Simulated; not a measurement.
Species: Db. Configuration: [Hg] 5f14 6p4 6d5 7s2 (not the ground configuration).

Calculated with a radial shooting solver on a logarithmic mesh with Libxc functionals: Dirac Kohn-Sham, LDA (Slater exchange, Perdew-Wang correlation), spin-unpolarised, spherical densities, finite nucleus; open shells are shared between the two j in proportion to 2j + 1; Fermi nuclear charge, rms radius 5.96 fm (estimated from 0.836 A^(1/3) + 0.57 fm).

Energy parts (eV):
| part | energy |
|---|---|
| total | -1080220.41 |
| kinetic | 1444061.98 |
| electron-nucleus | -2901374.95 |
| Hartree | 393354.57 |
| exchange-correlation | -16262.01 |

Orbitals (lengths in bohr, moments of r in powers of bohr):
orbital	occ.	eigenvalue (eV)	<r^4>
1s1/2	2	-160968.2	9.365e-08
2s1/2	2	-31721.07	0.00001176
2p1/2	2	-30810.02	6.352e-06
2p3/2	4	-23246.39	0.00001576
3s1/2	2	-8337.446	0.0004192
3p1/2	2	-7901.768	0.0003438
3p3/2	4	-6100.424	0.0006630
3d3/2	4	-5413.660	0.0004049
3d5/2	6	-5081.820	0.0004823
4s1/2	2	-2288.479	0.008022
4p1/2	2	-2080.746	0.007853
4p3/2	4	-1580.952	0.01395
4d3/2	4	-1254.035	0.01358
4d5/2	6	-1168.164	0.01571
4f5/2	6	-737.1726	0.01375
4f7/2	8	-712.6429	0.01472
5s1/2	2	-552.9369	0.1238
5p1/2	2	-463.8095	0.1391
5p3/2	4	-327.8825	0.2508
5d3/2	4	-197.5611	0.3623
5d5/2	6	-177.7526	0.4272
6s1/2	2	-88.1709	2.652
6p1/2	1.33333	-59.4425	3.914
6p3/2	2.66667	-35.7558	8.661
5f5/2	6	-30.2900	1.567
5f7/2	8	-26.8893	1.784
7s1/2	2	-7.1890	160.8
6d3/2	2	-5.5845	60.47
6d5/2	3	-4.1326	90.66

The highest occupied level is 6d5/2 at -4.133 eV. The electron density at the nucleus is 1.869e+07 e/bohr^3. The density falls to 0.001 e/bohr^3 at r = 4.82 bohr. Summed over all electrons, <r^2> = 87.73 bohr^2, which gives a Langevin (diamagnetic) susceptibility term of -69.5 x 10^-6 cm^3/mol.

Cost: the run behind this took 0.2 s on one thread (processor not recorded).
